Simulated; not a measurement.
`CC#[C][GeH2][NH2]` + `FCS` → `[NH2][GeH2][S]CF` + `C#CC`  (ligand exchange at a Ge–C bond)

Isolated molecules relaxed with PBE0-D4/def2-TZVP; ΔE leaves out vibrations. CCSD(T)/CBS is the MP2 limit (def2-TZVPP, def2-QZVPP) plus CCSD(T) − MP2 in def2-TZVPP, frozen cores. This one scheme is used for every species. DFT in def2-TZVPP. B3LYP here is the variant with VWN-RPA as its local correlation; programs differ in this. For Ge outer-core shells are correlated without core-valence functions, which leaves a few kJ/mol of doubt a bond. Scalar relativity is left out up to krypton. One conformer a species, not always the lowest.

| level | ΔE (eV) |
| --- | --- |
| B3LYP-D4 | -0.40 |
| B2PLYP | -0.33 |
| r2SCAN | -0.39 |
| HF/def2-TZVPP | -0.26 |
| MP2/def2-TZVPP | -0.31 |
| SCS-MP2/def2-QZVPP | -0.31 |
| MP2/CBS(def2) | -0.37 |
| CCSD/CBS(def2) | -0.34 |

(1) What does CCSD(T)/CBS give? (An estimate is asked.)

Largest T1 diagnostic among the species: 0.012.

Results:

(1) The calculation gave: -0.36 eV. The listed levels differ from it by -0.04, 0.03, -0.03, 0.10, 0.05, 0.05, -0.01, 0.02 eV.

In def2-TZVPP, CCSD(T) changes the Hartree–Fock value by −0.04 eV (the triples alone add −0.01 eV) and MP2 changes it by −0.05 eV. The D4 term adds −0.06 eV with B3LYP and −0.03 eV with PBE0; it sums over pairs of atoms, weighted by their polarisabilities, and B3LYP, whose exchange is more repulsive, gets the larger term.

CCSD(T)/CBS has its own doubt, a few kJ/mol and more with outer-core shells, so smaller differences from it don't rank the levels.

Wall-clock times of runs on species here (6 to 12 atoms): PBE0-D4/def2-TZVPP single point (4 runs), 0.75 to 7.5 s each; PBE0-D4/def2-TZVP vibrational analysis (2 runs), 21 to 38 s each. They ran on 2 to 4 threads of various AMD EPYC, Arm Neoverse and Intel Xeon processors. The hosts were shared with other jobs. The program was a development build.
